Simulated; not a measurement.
Input:

Input:
```yaml
crystal:
  periodic: [false, false, false]
  atoms:
    - {symbol: Ca, position_ang: [-0.00000000, -0.00000000, -0.52111138]}
    - {symbol: O, position_ang: [0.00000000, 0.00000000, 1.30277845]}
basis:
  gaussian:
    orbitals: def2-TZVP
hamiltonian:
  xc: {name: PBE0}
relax: {f_tol: 0.003, max_steps: 100}
```

Q: What final total energy does it print?

A: -752.54682 Eh (PBE0/def2-TZVP). The basis has 67 functions.
